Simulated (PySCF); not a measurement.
**Finite-field polarisability of Ga⁺ (gallium, charge +1)**

[Ar] 3d10 4s2, closed-shell 1S. All numbers are calculated (PySCF 2.14, scalar relativity by spin-free X2C-1e, in aug-cc-pVTZ-DK (7s6p4d2f, 59 functions)). Frozen: [Ar] 3d10. Energy changes in a uniform field (μhartree):

```
axis  F (au)        HF       MP2      CCSD   CCSD(T)
   x  0.0031  -100.898   -97.556   -95.238   -95.238
   x  0.0062  -403.695  -390.328  -381.055  -381.055
```

(1) Derive α along x at CCSD(T) from the two fields.

(2) And the mean polarisability at each level?

Answers

(1) With ΔE = −αF²/2 − γF⁴/24, α = −(16 ΔE(F) − ΔE(2F))/(6F²) = 19.82 bohr³.

(2) HF 21.00, MP2 20.30, CCSD 19.82, CCSD(T) 19.82 bohr³.
